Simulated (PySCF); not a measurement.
A GIAO shielding run with PySCF (density fitting, scalar relativity only through the core potential, gas phase) on SMILES C[Te](C)->[Ga]([F])([F])[F], C2H6F3GaTe:

```
$ OMP_NUM_THREADS=1 python probes_run.py task.json out

{"job": {"kind": "nmr", "xc": "PBE0", "basis": {"default": "pcSseg-1", "Ga": "pcSseg-2", "Te": "def2-TZVP"}}, "charge": 0, "multiplicity": 1}
Ga     0.457252     0.809566    -1.786408
Te     0.705093     0.793283     0.895569
C      1.089713    -1.318588     0.909989
C     -1.434237     0.593244     0.939788
H      0.551816    -1.735400     0.048870
H      0.745576    -1.739138     1.862459
H      2.172492    -1.459307     0.798018
H     -1.685025    -0.218429     0.245061
H     -1.766600     0.386310     1.963613
H     -1.843198     1.540769     0.566558
F      2.030849     0.899008    -2.552198
F     -0.643655     2.167383    -1.995631
F     -0.349436    -0.770822    -1.873468
```

Hardware: 1 thread of an Intel Xeon, shared host. The job also computes population analyses, field gradients.

(1) How large is the calculation?

(2) How long does it take, and how much memory does it need?

(3) And these other runs on the same molecule and hardware: GIAO shielding at B3LYP/pcSseg-1 (pcSseg-2 on Ga, def2-TZVP on Te); GIAO shielding at PBE/pcSseg-1 (pcSseg-2 on Ga, def2-TZVP on Te)?

## Answers

(1) 100 electrons, 228 basis functions and 1133 auxiliary functions.

(2) 2.2 min of wall time, with 14 SCF cycles and 5 response iterations; peak memory 1.4 GiB. Times on a shared host scatter by some tens of per cent.

(3) B3LYP/pcSseg-1 (pcSseg-2 on Ga, def2-TZVP on Te): 228 functions, 100 s; PBE/pcSseg-1 (pcSseg-2 on Ga, def2-TZVP on Te): 228 functions, 2.5 min.
